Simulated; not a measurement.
Reactions of CH7AlFNSi (`FC[SiH2][NH][AlH2]`).

Program: an electronic-structure code. Geometries: PBE0-D4/def2-TZVP. ΔE: electronic, gas phase. CBS: MP2 limit from def2 TZ/QZ plus the TZ coupled-cluster correction, frozen cores. This one scheme is used for every species. Functionals use def2-TZVPP. For Br outer-core shells are correlated without core-valence functions, which leaves a few kJ/mol of doubt a bond. Scalar relativity is left out up to krypton. Each species was taken in one conformer, which may not be the lowest. Close contacts that the SMILES don't draw, and that count in the energies: Al···F 2.01 Å in `FC[SiH2][NH][AlH2]`.

```json
{"reaction": "`FC[SiH2][NH][AlH2]` + `N=C[SiH3]` → `N=[C]([AlH2])[SiH3]` + `N[SiH2]CF`", "MP2/CBS(def2) (kJ/mol)": "143", "PBE0-D4 (kJ/mol)": "131", "B2PLYP (kJ/mol)": "137", "HF/CBS(def2) (kJ/mol)": "144", "CCSD(T)/CBS(def2) (kJ/mol)": "142"}
{"reaction": "`FC[SiH2][NH][AlH2]` + fluoromethane → `F[SiH2][NH][AlH2]` + `CCF`", "MP2/CBS(def2) (kJ/mol)": "-229", "PBE0-D4 (kJ/mol)": "-211", "B2PLYP (kJ/mol)": "-223", "HF/CBS(def2) (kJ/mol)": "-233", "CCSD(T)/CBS(def2) (kJ/mol)": "-219"}
{"reaction": "`FC[SiH2][NH][AlH2]` + HBr → `FC[SiH2]Br` + `[NH2][AlH2]`", "MP2/CBS(def2) (kJ/mol)": "-20", "PBE0-D4 (kJ/mol)": "-23", "B2PLYP (kJ/mol)": "-21", "HF/CBS(def2) (kJ/mol)": "-24", "CCSD(T)/CBS(def2) (kJ/mol)": "-15"}
{"reaction": "`FC[SiH2][NH][AlH2]` + `N[SiH2]F` → `F[SiH2][NH][AlH2]` + `N[SiH2]CF`", "MP2/CBS(def2) (kJ/mol)": "27", "PBE0-D4 (kJ/mol)": "23", "B2PLYP (kJ/mol)": "21", "HF/CBS(def2) (kJ/mol)": "18", "CCSD(T)/CBS(def2) (kJ/mol)": "27"}
```

Largest T1 diagnostic: 0.013, for `N=[C]([AlH2])[SiH3]`.

Wall times of runs on species here (2 to 12 atoms): PBE0-D4/def2-TZVPP single point (11 runs), 0.5 to 3.6 s each; PBE0-D4/def2-TZVP relaxation (11 runs), 2.5 to 48 s each; CCSD(T)/def2-TZVPP single point (11 runs), 0.89 s to 2.9 min each; PBE0-D4/def2-TZVP vibrational analysis (10 runs), 3.5 s to 2.3 min each. They ran on 2 to 4 threads of various AMD EPYC and Arm Neoverse processors (where recorded). Some hosts were shared, so the times are rough. The program was a development build.
